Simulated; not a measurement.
Values are calculated unless marked as measured or tabulated.
The americium ion Am8+, 87 electrons, occupied as [Xe] 4f14 5d9 5f2 6s2 6p6 (not the ground configuration).

Code: a radial shooting solver on a logarithmic mesh with Libxc functionals. Model: scalar-relativistic Kohn-Sham, LDA (Slater exchange, Perdew-Wang correlation), spin-polarised, spherical densities, finite nucleus; open shells are filled with parallel spins first (spin-orbit coupling, left out, can overturn this in heavy ions); Fermi nuclear charge, rms radius 5.9048 fm.

Energy parts (hartree):
part                       energy
total                 -30332.4046
kinetic                36109.6430
electron-nucleus      -76789.0743
Hartree                10827.1702
exchange-correlation    -480.1434

Orbitals (lengths in bohr, moments of r in powers of bohr; r(max) is where P^2 peaks; r(90%) holds 90 % of the orbital's charge):
[
 {"orbital": "1s up", "occ.": "1", "eigenvalue (hartree)": "-4609.860", "r(90%)": "0.0242", "<r>": "0.01302", "r(max)": "0.007670"},
 {"orbital": "1s down", "occ.": "1", "eigenvalue (hartree)": "-4609.859", "r(90%)": "0.0242", "<r>": "0.01302", "r(max)": "0.007670"},
 {"orbital": "2s up", "occ.": "1", "eigenvalue (hartree)": "-876.7835", "r(90%)": "0.0855", "<r>": "0.05463", "r(max)": "0.04599"},
 {"orbital": "2s down", "occ.": "1", "eigenvalue (hartree)": "-876.7742", "r(90%)": "0.0855", "<r>": "0.05463", "r(max)": "0.04599"},
 {"orbital": "2p up", "occ.": "3", "eigenvalue (hartree)": "-721.7325", "r(90%)": "0.0840", "<r>": "0.05133", "r(max)": "0.03963"},
 {"orbital": "2p down", "occ.": "3", "eigenvalue (hartree)": "-721.7241", "r(90%)": "0.0840", "<r>": "0.05133", "r(max)": "0.03963"},
 {"orbital": "3s up", "occ.": "1", "eigenvalue (hartree)": "-227.3510", "r(90%)": "0.207", "<r>": "0.1410", "r(max)": "0.1304"},
 {"orbital": "3s down", "occ.": "1", "eigenvalue (hartree)": "-227.3344", "r(90%)": "0.207", "<r>": "0.1410", "r(max)": "0.1304"},
 {"orbital": "3p up", "occ.": "3", "eigenvalue (hartree)": "-184.6237", "r(90%)": "0.218", "<r>": "0.1459", "r(max)": "0.1339"},
 {"orbital": "3p down", "occ.": "3", "eigenvalue (hartree)": "-184.6064", "r(90%)": "0.218", "<r>": "0.1459", "r(max)": "0.1339"},
 {"orbital": "3d up", "occ.": "5", "eigenvalue (hartree)": "-149.1866", "r(90%)": "0.206", "<r>": "0.1329", "r(max)": "0.1096"},
 {"orbital": "3d down", "occ.": "5", "eigenvalue (hartree)": "-149.1697", "r(90%)": "0.206", "<r>": "0.1329", "r(max)": "0.1096"},
 {"orbital": "4s up", "occ.": "1", "eigenvalue (hartree)": "-62.57222", "r(90%)": "0.435", "<r>": "0.3042", "r(max)": "0.2897"},
 {"orbital": "4s down", "occ.": "1", "eigenvalue (hartree)": "-62.55502", "r(90%)": "0.435", "<r>": "0.3042", "r(max)": "0.2897"},
 {"orbital": "4p up", "occ.": "3", "eigenvalue (hartree)": "-48.61381", "r(90%)": "0.475", "<r>": "0.3289", "r(max)": "0.3111"},
 {"orbital": "4p down", "occ.": "3", "eigenvalue (hartree)": "-48.59720", "r(90%)": "0.474", "<r>": "0.3289", "r(max)": "0.3111"},
 {"orbital": "4d up", "occ.": "5", "eigenvalue (hartree)": "-35.15568", "r(90%)": "0.503", "<r>": "0.3405", "r(max)": "0.3138"},
 {"orbital": "4d down", "occ.": "5", "eigenvalue (hartree)": "-35.13695", "r(90%)": "0.503", "<r>": "0.3404", "r(max)": "0.3138"},
 {"orbital": "4f up", "occ.": "7", "eigenvalue (hartree)": "-21.12459", "r(90%)": "0.514", "<r>": "0.3333", "r(max)": "0.2702"},
 {"orbital": "4f down", "occ.": "7", "eigenvalue (hartree)": "-21.10192", "r(90%)": "0.514", "<r>": "0.3331", "r(max)": "0.2702"},
 {"orbital": "5s up", "occ.": "1", "eigenvalue (hartree)": "-17.76469", "r(90%)": "0.876", "<r>": "0.6224", "r(max)": "0.5952"},
 {"orbital": "5s down", "occ.": "1", "eigenvalue (hartree)": "-17.69223", "r(90%)": "0.875", "<r>": "0.6216", "r(max)": "0.5946"},
 {"orbital": "5p up", "occ.": "3", "eigenvalue (hartree)": "-13.30599", "r(90%)": "0.989", "<r>": "0.6981", "r(max)": "0.6613"},
 {"orbital": "5p down", "occ.": "3", "eigenvalue (hartree)": "-13.22177", "r(90%)": "0.989", "<r>": "0.6974", "r(max)": "0.6606"},
 {"orbital": "5d up", "occ.": "5", "eigenvalue (hartree)": "-8.73404", "r(90%)": "1.15", "<r>": "0.7992", "r(max)": "0.7380"},
 {"orbital": "5d down", "occ.": "4", "eigenvalue (hartree)": "-8.64426", "r(90%)": "1.15", "<r>": "0.7992", "r(max)": "0.7371"},
 {"orbital": "6s up", "occ.": "1", "eigenvalue (hartree)": "-5.91655", "r(90%)": "1.76", "<r>": "1.259", "r(max)": "1.200"},
 {"orbital": "6s down", "occ.": "1", "eigenvalue (hartree)": "-5.85852", "r(90%)": "1.77", "<r>": "1.264", "r(max)": "1.203"},
 {"orbital": "6p up", "occ.": "3", "eigenvalue (hartree)": "-4.58961", "r(90%)": "2.04", "<r>": "1.457", "r(max)": "1.382"},
 {"orbital": "6p down", "occ.": "3", "eigenvalue (hartree)": "-4.54814", "r(90%)": "2.05", "<r>": "1.465", "r(max)": "1.388"},
 {"orbital": "5f up", "occ.": "2", "eigenvalue (hartree)": "-4.39020", "r(90%)": "1.54", "<r>": "1.023", "r(max)": "0.8820"},
 {"orbital": "5f down", "occ.": "0", "eigenvalue (hartree)": "-4.30923", "r(90%)": "1.55", "<r>": "1.029", "r(max)": "0.8830"}
]

The highest occupied level is 5f up at -119.46 eV. Spin moment in Bohr magnetons: 3. The spin density at the nucleus is -10.06 e/bohr^3 (1s -1.12, 2s -6.19, 3s -6.78, 4s 7.42, 5s -41.32, 6s 37.93). Summed over all electrons, <r^2> = 35.31 bohr^2, which gives a Langevin (diamagnetic) susceptibility term of -28 x 10^-6 cm^3/mol. The density falls to 0.001 e/bohr^3 at r = 2.90 bohr. The electron density at the nucleus is 8.714e+06 e/bohr^3 (large components only).

The calculation behind this took 0.23 s of wall time on one thread (processor not recorded).
